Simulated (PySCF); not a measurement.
One of the candidates below gave these computed data.

All candidates are C8H16.

* UV, strongest line: among the 10 lowest singlet transitions: S10 at 9.05 eV (137 nm, f = 0.030) [TDDFT CAM-B3LYP/def2-SVPD]
* UV, first state: lowest singlet excitation: 8.37 eV (148 nm, f = 0.002) [TDDFT CAM-B3LYP/def2-SVPD]
* 1H NMR: chemical shifts (computed TMS as zero) by class: 1.76 (1 H), 1.72 (2 H), 1.51 (2 H), 1.49 (2 H), 1.49 (2 H), 1.36 (2 H), 1.19 (2 H), 0.88 (3 H) ppm [GIAO PBE/pcSseg-1]
* Dipole: 0.11 D [CAM-B3LYP/def2-SVPD]
* Polarisability: 92.9 au [CAM-B3LYP/def2-SVPD]
* Valence photoelectron: vertical ionisation energy: 10.44 eV [ΔSCF CAM-B3LYP/def2-SVPD]
* 13C NMR: chemical shifts (computed TMS as zero) by class: 39.8 (2 C), 37.3 (2 C), 35.5 (1 C), 27.2 (2 C), 25.1 (1 C) ppm [GIAO PBE/pcSseg-1]
* Rotational structure: rotational constants A, B, C: 2.945, 1.696, 1.251 GHz [PBE0-D3(BJ)/def2-SVP]
* Triplet: lowest triplet excitation (Tamm–Dancoff): 8.10 eV [TDA CAM-B3LYP/def2-SVPD]

Electronic properties: PySCF, gas phase, density fitting. Levels stand in brackets. Isolated species at its PBE0-D3(BJ)/def2-SVP geometry (one conformer only). NMR values are class means; diastereotopic atoms form classes of their own.

Problem. Which candidate is it?
A. `C[C@@H]1CCC[C@H](C)C1` (cis-1,3-dimethylcyclohexane)
B. `CC1CCCCCC1` (methylcycloheptane)
C. `C=C(C)C(C)(C)CC` (2,3,3-trimethyl-1-pentene)
D. `C=CCC(C)(C)CC` (4,4-dimethyl-1-hexene)

Solution. B. It is `CC1CCCCCC1`. Numbering: `[CH3:1][CH:2]1[CH2:3][CH2:4][CH2:5][CH2:6][CH2:7][CH2:8]1`. Its formula, C8H16, gives 1 degree of unsaturation: 1 ring and 0 π bonds in the structure found. 8 carbons fall into 5 classes; from least to most shielded: ring CH2 carbon [C3/C8] (39.8 ppm, 2 C), ring CH2 carbon [C5/C6] (37.3 ppm, 2 C), sp3 CH carbon [C2] (35.5 ppm), ring CH2 carbon [C4/C7] (27.2 ppm, 2 C, up to 4.7 ppm apart in this geometry), methyl carbon [C1] (25.1 ppm). Hydrogen classes from least to most shielded: 1 H on an sp3 CH carbon, C2 (1.76 ppm), 2 H on 2 ring CH2 carbons, C3/C8 (1.72 ppm), 2 H on 2 ring CH2 carbons, C5/C6 (1.51 ppm, a mean of values up to 0.7 ppm apart in this geometry), 2 H on 2 ring CH2 carbons, C5/C6 (1.49 ppm, a mean of values up to 0.8 ppm apart in this geometry), 2 H on 2 ring CH2 carbons, C4/C7 (1.49 ppm), 2 H on 2 ring CH2 carbons, C4/C7 (1.36 ppm), 2 H on 2 ring CH2 carbons, C3/C8 (1.19 ppm, a mean of values up to 0.6 ppm apart in this geometry), 3 H on a methyl carbon, C1 (0.88 ppm). The first electron is taken from the HOMO, whose largest Löwdin shares are 0.15 on the sp3 CH carbon, 0.13 on a ring CH2 carbon, 0.09 on a ring CH2 carbon and 0.08 on the methine hydrogen. The optimised geometry has point group C1 and is an asymmetric top.

The others, at the same levels:
- `C[C@@H]1CCC[C@H](C)C1` fails: its computed vertical ionisation energy is 10.29 eV (against 10.44 eV) and smallest rotational constant is 1.125 GHz (against 1.251 GHz).
- `C=CCC(C)(C)CC` fails: it has 7 carbon classes against 5; its computed 13C shifts are 144.1 (1 C), 122.6 (1 C), 48.5 (1 C), 36.4 (1 C), 36.1 (1 C), 31.1 (2 C), 10.1 (1 C) ppm, 1H shifts are 6.04 (1 H), 5.32 (1 H), 5.26 (1 H), 1.95 (2 H), 1.19 (2 H), 0.95 (3 H), 0.88 (6 H) ppm and lowest singlet excitation is 7.24 eV (171 nm, f = 0.306) (against 8.37 eV).
- `C=C(C)C(C)(C)CC` fails: it has 7 carbon classes against 5; its computed 13C shifts are 160.0 (1 C), 117.0 (1 C), 42.5 (1 C), 38.1 (1 C), 29.8 (2 C), 22.1 (1 C), 10.8 (1 C) ppm, 1H shifts are 5.13 (1 H), 4.96 (1 H), 1.79 (3 H), 1.33 (2 H), 1.06 (6 H), 0.76 (3 H) ppm and lowest singlet excitation is 6.97 eV (178 nm, f = 0.017) (against 8.37 eV).

Each candidate is one conformer, not necessarily the lowest. Dipoles, sizes and rotational constants follow the conformer. The torsions of the flexible species, by atom-mapped SMILES:
- `[CH2:1]=[CH:2][CH2:3][C:4]([CH3:5])([CH3:6])[CH2:7][CH3:8]`: C1–C2–C3–C4 115°, C2–C3–C4–C5 -64°, C3–C4–C7–C8 57°
- `[CH2:1]=[C:2]([CH3:3])[C:4]([CH3:5])([CH3:6])[CH2:7][CH3:8]`: C1–C2–C4–C5 117°, C2–C4–C7–C8 58°

The conformers of `CC1CCCCCC1` and `C[C@@H]1CCC[C@H](C)C1` aren't listed.

Wall-clock times with 24 atoms in the input: PBE/pcSseg-1 NMR shielding (3 runs), 42 s to 1.9 min each; PBE0-D3(BJ)/def2-SVP geometry optimisation (2 runs), 84 s to 2 min each; TDDFT CAM-B3LYP/def2-SVPD (4 runs), 2.8 to 18 min each. They ran on one thread (processor not recorded). The times give a sense of scale, and aren't a controlled comparison.
